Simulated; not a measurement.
Program: an electronic-structure code. Geometries: PBE0-D4/def2-TZVP. ΔE: electronic, gas phase. CCSD(T)/CBS is the MP2 limit (def2-TZVPP, def2-QZVPP) plus CCSD(T) − MP2 in def2-TZVPP, frozen cores. DFT in def2-TZVPP. One conformer a species, not always the lowest.

`CO[SiH](F)N=C=O` + `C=C[Si](F)(Cl)Cl` → `C=C[SiH](F)OC` + `O=C=N[Si](F)(Cl)Cl`  (redistribution)

```json
{"species": "`CO[SiH](F)N=C=O`", "r2SCAN-D4 energy (Eh)": "-673.28187"}
{"species": "`C=C[Si](F)(Cl)Cl`", "r2SCAN-D4 energy (Eh)": "-1387.86124"}
{"species": "`C=C[SiH](F)OC`", "r2SCAN-D4 energy (Eh)": "-583.13392"}
{"species": "`O=C=N[Si](F)(Cl)Cl`", "r2SCAN-D4 energy (Eh)": "-1478.00122"}
```

(1) Work out ΔE.

Largest T1 diagnostic among the species: 0.014.

Answers

(1) ΔE = (-583.13392) + (-1478.00122) − (-673.28187) − (-1387.86124) = 0.00797 Eh = +20.9 kJ/mol. CCSD(T)/CBS gives +20.8 kJ/mol.

In def2-TZVPP, CCSD(T) changes the Hartree–Fock value by −4.3 kJ/mol (the triples alone add −0.6 kJ/mol) and MP2 changes it by −3.9 kJ/mol.

Wall times of runs on species here: PBE0-D4/def2-TZVP vibrational analysis (3 runs), 68 s to 2.6 min each. They ran on 2 to 4 threads of AMD EPYC 7R13 or Intel Xeon 6975P-C (where recorded), plus one NVIDIA H100 GPU for one of the runs. Some shared hosts and GPUs; development build.
